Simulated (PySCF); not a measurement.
Structure problem from calculated spectra and properties.

Formula: C6H6O2.

- 13C NMR: chemical shifts (computed TMS as zero) by class: 186.8 (2 C), 91.8 (2 C), 36.1 (2 C) ppm [GIAO PBE0/pcSseg-1]
- Triplet: lowest triplet excitation (Tamm–Dancoff): 3.35 eV [TDA PBE0/def2-SVPD]
- Dipole: 3.28 D [PBE0/def2-SVPD]
- Rotational structure: rotational constants A, B, C: 5.075, 0.848, 0.818 GHz [GFN2-xTB]
- Polarisability: 80.3 au [PBE0/def2-SVPD]
- 1H NMR: chemical shifts (computed TMS as zero) by class: 2.42 (6 H) ppm [GIAO PBE0/pcSseg-1]

Electronic properties: PySCF, gas phase, density fitting. Levels stand in brackets. Geometry: GFN2-xTB; no solvent, vibrations or thermal averaging. NMR classes are plain means over equivalent atoms (diastereotopic ones count apart unless rotation or inversion swaps them), as if these changed places fast.

Question: What is the compound? Reason from the data.

Answer: Numbering: `[CH3:1][C:2](=[O:3])[C:4]#[C:5][C:6]([CH3:7])=[O:8]`. Its formula, C6H6O2, gives 4 degrees of unsaturation: 0 rings and 4 π bonds in the structure found. 6 carbons fall into 3 classes; from least to most shielded: ketone carbonyl carbon [C2/C6] (186.8 ppm, 2 C), alkyne carbon [C4/C5] (91.8 ppm, 2 C), methyl carbon next to a carbonyl [C1/C7] (36.1 ppm, 2 C). All hydrogens form one class (2.42 ppm): methyl hydrogen. By its constants the optimised geometry is an asymmetric top. Structure: `CC(=O)C#CC(C)=O`. Computed isomers that give other values at the same levels: `CC(=O)c1ccoc1` (smallest rotational constant: 1.197 GHz; this holds for the one conformer computed); `CC(=O)c1ccco1` (smallest rotational constant: 1.246 GHz; this holds for the one conformer computed); `CCC#CC(=O)C=O` (13C chemical shifts (computed TMS as zero) by class: 195.7 (1 C), 180.0 (1 C), 119.5 (1 C), 83.9 (1 C), 16.5 (1 C), 15.9 (1 C) ppm). The assignments are read from this structure; whether some other isomer fits the data as well wasn't checked.

Run times: 5 timed runs behind this (inputs of 14 atoms) took 19 to 78 s of wall time each (median 34 s), on one thread of Arm Neoverse V1 or Intel Xeon at 2.5 GHz (where recorded). For example: TDDFT PBE0/def2-SVPD, 34 s; PBE0/pcSseg-1 NMR shielding (2 runs), 19 to 78 s each. The times give a sense of scale, and aren't a controlled comparison. Some hosts were shared with other jobs, which can slow a run.
